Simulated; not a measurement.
Molecule: hydroxy(trimethoxy)silane, C₃H₁₀O₄Si, net charge 0, singlet state. SMILES: CO[Si](O)(OC)OC
Structure (B3LYP-D3(BJ)/def2-TZVP minimum search):
```
Si
O 1 1.6299
C 2 1.4198 1 123.46
H 3 1.0896 2 107.94 1 177.13
H 3 1.0935 4 108.90 2 -120.89
H 3 1.0937 4 108.87 5 -118.06
O 1 1.6299 2 103.25 3 -179.31
C 7 1.4198 1 123.46 2 179.31
H 8 1.0896 7 107.94 1 -177.13
H 8 1.0935 9 108.90 7 120.89
H 8 1.0937 9 108.87 10 118.06
O 1 1.6309 2 112.57 3 -57.65
C 12 1.4194 1 123.11 2 -58.10
H 13 1.0896 12 107.97 1 -180.00
H 13 1.0937 14 108.87 12 121.01
H 13 1.0937 14 108.87 15 117.98
O 1 1.6383 2 113.09 3 58.13
H 17 0.9600 1 116.83 2 58.45
```
Charge 0, spin multiplicity 1.

Wanted: atomisation energy (electronic, to ground-state atoms), in eV. Correlated levels leave the core frozen unless marked. Open shells are spin-unrestricted. Spin-orbit coupling is left out. No relativistic terms. The coupled-cluster limit lacks core correlation, which all-electron functionals hold. Basis-set limits of correlation are two-point, X^-3; Hartree-Fock from the larger set. [CCSD(T)-MP2]/basis is that difference in the basis named.

```csv
level,program,atomisation energy (eV)
HF/STO-3G,unnamed code,58.87
HF/aug-cc-pV(T+d)Z,unnamed code,54.61
```

What does RI-MP2/CBS(cc-pV(T+d)Z,cc-pV(Q+d)Z)+[CCSD(T)-MP2]/cc-pV(D+d)Z give?

75.87 eV, so HF/aug-cc-pV(T+d)Z differs from it by -21.26 eV.
